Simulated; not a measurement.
CH5InN2, SMILES `N=[C](N)[InH2]`, relaxed with RKS PBE0-D4/def2-TZVP from a GFN2-xTB geometry. The force threshold is 0.005 eV/Å; the program also tests the step.

Charge 0, multiplicity 1. In takes the def2 core potential.

Start:

```xyz
9

N     0.828   -0.972   -1.322
C     0.084   -0.509   -0.419
N    -1.080   -1.135   -0.102
In    0.451    1.303    0.933
H     1.717   -0.504   -1.470
H    -1.394   -1.857   -0.740
H    -1.802   -0.586    0.343
H    -0.769    2.624    0.952
H     1.966    1.637    1.824
```

```csv
step,energy (eV),largest force (eV/Å),largest move (Å)
1,-9267.8986,1.039,0.000
2,-9268.0077,0.650,0.193
3,-9268.0382,0.255,0.067
4,-9268.0501,0.084,0.075
5,-9268.0594,0.155,0.115
6,-9268.0686,0.214,0.171
7,-9268.0765,0.201,0.166
8,-9268.0788,0.197,0.159
9 (rejected),-9268.0258,0.933,0.178
10,-9268.0848,0.373,0.086
11 (rejected),-9268.0819,0.389,0.100
12,-9268.0907,0.061,0.050
13,-9268.0915,0.039,0.038
14 (rejected),-9268.0863,0.239,0.046
15,-9268.0919,0.030,0.023
16,-9268.0921,0.023,0.037
17,-9268.0921,0.009,0.020
18,-9268.0921,0.009,0.009
19,-9268.0921,0.010,0.004
20 (rejected),-9268.0921,0.015,0.004
21,-9268.0921,0.002,0.002
```

End:

```xyz
9

N     0.961   -1.079   -0.985
C     0.060   -0.476   -0.311
N    -1.192   -1.020   -0.243
In    0.432    1.351    0.832
H     1.861   -0.617   -0.916
H    -1.388   -1.788   -0.870
H    -1.970   -0.447    0.027
H    -0.849    2.238    1.581
H     2.085    1.839    0.885
```

Run time 97 s (2 threads of an Arm Neoverse V1 on a shared host); peak host memory 0.41 GiB.
